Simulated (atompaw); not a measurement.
# chromium (Cr) PAW (atompaw): all-electron and pseudo phase curves

chromium (Cr), PAW, made with atompaw 4.2.0.5 (PBE, scalar-relativistic). Core [Ar], reference 3d5 4s0.5 4p0 (charge +0.5). Waves: 4s (bound): rc 2.70 bohr; 4s channel at 1.8 Ry: rc 2.70 bohr; 4p (bound, empty): rc 2.70 bohr; 4p channel at 3.8 Ry: rc 2.70 bohr; 3d (bound): rc 2.00 bohr; 3d channel at -0.1 Ry: rc 2.00 bohr. Local part: ultrasoft scheme with l = 3 at 0.5 Ry, radius 1.80 bohr. Core correction: smooth core density matched at 1.50 bohr. Augmentation charge: sinc compensation charge, radius 2.10 bohr; PAW radius 2.70 bohr; waves and projectors: custom rrkj gramschmidtortho.

The phase is arctan(r·u′/u) with u = r·R(r), unwrapped; energies in Ry, scanned from -3 to 5 Ry. A pole is an energy at which the radial function vanishes at the test radius. The pseudo phase is shifted by a multiple of π to meet the all-electron one at the reference energy, and phase errors are pseudo minus all-electron; the curves can meet again beyond the range given. Levels narrower than the energy grid can be missing from the lists of poles.

```csv
channel,radius (bohr),reference energy (Ry),"poles, all-electron","poles, pseudo",unbroken range about the reference energy with phases within 0.05 rad,phase error 1 Ry above the reference energy (rad)
s,2.70,-0.50,1.47,"1.14, 1.47",below 1.1,-0.001
p,2.70,-0.25,2.38,2.36,below 5.0,-0.006
d,2.70,-0.46,"-0.26, 3.92","-0.26, 4.01",the whole range,+0.000
```

Phases in the s channel:

| E (Ry) | all-electron | pseudo |
| --- | --- | --- |
| -3.00 | 1.310 | 1.309 |
| -2.76 | 1.294 | 1.292 |
| -2.52 | 1.273 | 1.272 |
| -2.28 | 1.248 | 1.247 |
| -2.04 | 1.216 | 1.215 |
| -1.80 | 1.174 | 1.173 |
| -1.56 | 1.115 | 1.115 |
| -1.32 | 1.030 | 1.029 |
| -1.08 | 0.893 | 0.892 |
| -0.84 | 0.650 | 0.650 |
| -0.60 | 0.199 | 0.199 |
| -0.36 | -0.433 | -0.433 |
| -0.12 | -0.908 | -0.908 |
| 0.12 | -1.165 | -1.166 |
| 0.36 | -1.311 | -1.312 |
| 0.60 | -1.403 | -1.404 |
| 0.84 | -1.466 | -1.467 |
| 1.08 | -1.513 | -1.518 |
| 1.32 | -1.551 | -4.692 |
| 1.56 | -1.583 | -4.724 |
| 1.80 | -1.611 | -4.752 |
| 2.04 | -1.636 | -4.778 |
| 2.28 | -1.661 | -4.803 |
| 2.52 | -1.687 | -4.828 |
| 2.76 | -1.714 | -4.855 |
| 3.00 | -1.744 | -4.884 |
| 3.24 | -1.779 | -4.919 |
| 3.48 | -1.821 | -4.960 |
| 3.72 | -1.876 | -5.014 |
| 3.96 | -1.951 | -5.088 |
| 4.20 | -2.065 | -5.199 |
| 4.44 | -2.252 | -5.383 |
| 4.68 | -2.589 | -5.720 |
| 4.92 | -3.150 | -6.291 |

The atompaw run behind this took 2.9 s on one thread (processor not recorded).
